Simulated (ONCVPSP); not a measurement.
## Pseudopotential generation for palladium: ONCV, PBE, scalar-relativistic.

Input for ONCVPSP 4.0.1:

```
# ATOM AND REFERENCE CONFIGURATION
# atsym  z   nc   nv     iexc    psfile
  Pd 46.00    6    3        4      upf
#
#   n    l    f
    1    0    2.00
    2    0    2.00
    2    1    6.00
    3    0    2.00
    3    1    6.00
    3    2   10.00
    4    0    2.00
    4    1    6.00
    4    2    9.00
#
# PSEUDOPOTENTIAL AND OPTIMIZATION
# lmax
    3
#
#   l,   rc,      ep,       ncon, nbas, qcut
    0    1.35    0.00    4    8   11.20
    1    1.15    0.00    4    7    7.80
    2    1.70    0.00    5   10    8.70
    3    1.85    0.08    4    7    6.30
#
# LOCAL POTENTIAL
# lloc, lpopt,  rc(5),   dvloc0
    4    5    0.80    3.00
#
# VANDERBILT-KLEINMAN-BYLANDER PROJECTORs
# l, nproj, debl
    0    2    2.30
    1    3    1.80
    2    3    1.80
    3    2    3.40
#
# MODEL CORE CHARGE
# icmod, fcfact, rcfact
    0    0.00    0.00
#
# LOG DERIVATIVE ANALYSIS
# epsh1, epsh2, depsh
   -5.00    5.00    0.04
#
# OUTPUT GRID
# rlmax, drl
    6.00    0.01
#
# TEST CONFIGURATIONS
# ncnf
    4
# nvcnf
#   n    l    f
    3
    4    0    2.00
    4    1    6.00
    4    2   10.00
#
    3
    4    0    2.00
    4    1    6.00
    4    2    8.00
#
    3
    4    0    2.00
    4    1    6.00
    4    2    7.00
#
    4
    4    0    2.00
    4    1    6.00
    4    2    9.00
    5    0    1.00
#
```

Command:

```bash
oncvpsp.x < Pd.dat > Pd.out
```

Resulting log (shortened: citation, most of the input echo, consistency checks and plot data are left out):

```
ONCVPSP  (Optimized Norm-Conservinng Vanderbilt PSeudopotential)
scalar-relativistic version 4.0.1

#   n    l    f        energy (Ha)
    1    0    2.00    -8.8851456E+02
    2    0    2.00    -1.3008004E+02
    2    1    6.00    -1.1666410E+02
    3    0    2.00    -2.3793865E+01
    3    1    6.00    -1.9384142E+01
    3    2   10.00    -1.2381205E+01
    4    0    2.00    -3.5529763E+00
    4    1    6.00    -2.2955644E+00
    4    2    9.00    -5.3705891E-01

Reference configufation results
  iterations    21
  all-electron total energy (Ha)   -5.04555641D+03

Begin loop to  construct optimized pseudo wave functions
and semi-local pseudopoentials for all angular momenta

WARNING wellstate: negative energy specified for n= 5 l=  0
WARNING scattering state with energy  0.25000000
WARNING will be used for the first projector

   Wellstate for l =  0  n =  6
     eigenvalue =   0.2500
     asymptotic potential =   0.7500
     half-point radius =  5.3499

Calculating optimized projector #   1

 for l=   0

    Fraction of norm inside rc  0.890161
    Optimizing pswf for qcut=  11.19 a_B^-1,  ecut=  62.58 Ha
    Residual kinetic energy error=  5.10D-08 Ha
 ERROR pspot:  first pseudo wave function has node,          program will stop
 ERROR pspot: try changing psp parameters for this l
```

The run stopped because the optimised pseudo-wave of the first projector has a node, so the radial equation cannot be inverted for a potential.

The run took about 0.17 s on one core of a shared server CPU.
